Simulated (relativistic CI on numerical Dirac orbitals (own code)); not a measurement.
## Bk⁷⁹⁺: computed level list

Computed by Dirac-Coulomb-Breit CI, KLI orbitals optimised for each configuration, model QED (radiative potential, 1s self-energy scaled to tabulated hydrogen-like ionisation energies), unscaled Slater integrals (own radial code, finite nucleus).

CI space (outside the closed core [Ne]): 3s²3p⁶, 3s²3p⁵3d, 3s3p⁶3d, 3s²3p⁵4s, 3s²3p⁵4p, 3s²3p⁵4d, 3s²3p⁵4f, 3s3p⁶4s, 3p⁶3d², 3p⁵3d³, 3p⁵3d²4s, 3p⁵3d²4p, 3p⁵3d²4d, 3p⁵3d²4f, 3p⁶3d4s, 3p⁵3d4s², 3p⁵3d4s4p, 3p⁵3d4s4d, 3p⁵3d4s4f. Double excitations out of closed p, d and f shells are left out; levels of such configurations are missing from the list, as are those of other unlisted configurations, and high levels can miss mixing partners.

| No. | Configuration | Term | J | E (10³ cm⁻¹) | % | Next component (%) |
| --- | --- | --- | --- | --- | --- | --- |
| 1 | 3s²3p⁶ | ¹S | 0 | 0.0 | 100 |  |
| 2 | 3s²3p⁵3d | ³P° | 0 | 2736.1 | 100 |  |
| 3 | 3s²3p⁵3d | ³P° | 1 | 2880.0 | 61 | 36 ³D° |
| 4 | 3s²3p⁵3d | ³F° | 3 | 2897.7 | 54 | 39 ¹F° |
| 5 | 3s²3p⁵3d | ³D° | 2 | 2952.5 | 53 | 19 ¹D° |
| 6 | 3s²3p⁵3d | ³F° | 4 | 5027.0 | 100 |  |
| 7 | 3s²3p⁵3d | ¹D° | 2 | 5095.9 | 47 | 43 ³P° |
| 8 | 3s²3p⁵3d | ³D° | 3 | 5220.1 | 71 | 27 ¹F° |
| 9 | 3s²3p⁵3d | ¹P° | 1 | 5557.0 | 59 | 25 ³P° |
| 10 | 3s²3p⁵3d | ³F° | 2 | 13574.3 | 74 | 21 ¹D° |
| 11 | 3s²3p⁵3d | ³D° | 1 | 14008.0 | 47 | 38 ¹P° |
| 12 | 3s²3p⁵3d | ³P° | 2 | 15811.4 | 47 | 36 ³D° |
| 13 | 3s²3p⁵3d | ³F° | 3 | 15867.1 | 44 | 34 ¹F° |
| 14 | 3s3p⁶3d | ³D | 1 | 16353.0 | 100 |  |
| 15 | 3s3p⁶3d | ³D | 2 | 16439.1 | 65 | 35 ¹D |
| 16 | 3s3p⁶3d | ³D | 3 | 18561.3 | 100 |  |
| 17 | 3s3p⁶3d | ¹D | 2 | 18728.6 | 65 | 35 ³D |
| 18 | 3p⁶3d² | ³F | 2 | 32894.5 | 70 | 26 ¹D |
| 19 | 3p⁶3d² | ³P | 0 | 33193.1 | 64 | 36 ¹S |
| 20 | 3p⁶3d² | ³F | 3 | 35058.7 | 100 |  |
| 21 | 3p⁶3d² | ³P | 2 | 35184.3 | 50 | 26 ¹D |
| 22 | 3p⁶3d² | ¹G | 4 | 35217.0 | 76 | 24 ³F |
| 23 | 3p⁶3d² | ³P | 1 | 35253.2 | 100 |  |
| 24 | 3s²3p⁵4s | ³P° | 2 | 35283.0 | 100 |  |
| 25 | 3s²3p⁵4s | ¹P° | 1 | 35330.3 | 66 | 34 ³P° |
| 26 | 3p⁵3d³(2D) | ³D° | 2 | 35679.9 | 28 | 16 ⁵F° |
| 27 | 3p⁵3d³(2D) | ³P° | 1 | 35764.3 | 24 | 23 ³D° |
| 28 | 3p⁵3d³(2D) | ³F° | 3 | 35792.1 | 26 | 19 ³G° |
| 29 | 3p⁵3d³(2D) | ³P° | 0 | 35792.8 | 51 | 41 ⁵D° |
| 30 | 3s²3p⁵4p | ³P | 1 | 36339.2 | 50 | 31 ³S |
| 31 | 3s²3p⁵4p | ³D | 2 | 36355.4 | 50 | 33 ¹D |
| 32 | 3p⁶3d² | ³F | 4 | 37315.5 | 76 | 24 ¹G |
| 33 | 3p⁶3d² | ¹D | 2 | 37430.8 | 48 | 46 ³P |
| 34 | 3p⁶3d² | ¹S | 0 | 37718.7 | 64 | 36 ³P |
| 35 | 3p⁵3d³(4F) | ⁵F° | 3 | 37730.7 | 38 | 23 ³D° |
| 36 | 3p⁵3d³(4F) | ⁵G° | 4 | 37793.2 | 33 | 23 ³F° |
| 37 | 3p⁵3d³(4P) | ⁵S° | 2 | 37816.5 | 22 | 22 ³P° |
| 38 | 3p⁵3d³(4F) | ⁵D° | 2 | 37864.4 | 40 | 25 ³F° |
| 39 | 3p⁵3d³(2G) | ³H° | 6 | 37867.0 | 42 | 27 ³I° |
| 40 | 3p⁵3d³(4F) | ⁵D° | 1 | 37874.4 | 39 | 34 ³D° |
| 41 | 3p⁵3d³(2F) | ³G° | 5 | 37879.1 | 34 | 33 ³H° |
| 42 | 3p⁵3d³(4F) | ³G° | 3 | 37900.0 | 42 | 18 ³F° |
| 43 | 3p⁵3d³(4F) | ⁵D° | 0 | 37902.8 | 41 | 39 ³P° |
| 44 | 3p⁵3d³(2G) | ³F° | 4 | 37904.1 | 26 | 25 ³H° |
| 45 | 3p⁵3d³(4F) | ³G° | 4 | 37974.6 | 37 | 23 ³F° |

Energies count from the lowest computed level; ° marks odd parity. Percentages are summed over parent terms; the parents shown are those of the largest component, closed shells are left out there.

The mean weight of the leading LS term, summed over parents, in these 45 levels is 58 %, and that of the leading jj configuration (from the same eigenvectors) 100 %, so jj coupling describes them better and the LS labels are nominal.

At this charge energies of transitions that change n are usually good to better than 1 %, and those within a shell (Δn = 0) to a few per cent.

LS names give the leading component of a level, which can be under half, so a name can repeat, a term be missing and a line seem to break the LS rules.

Run time: the run behind this needed 2.5 s on one thread of Arm Neoverse N1. The host was shared, so the time is rough.
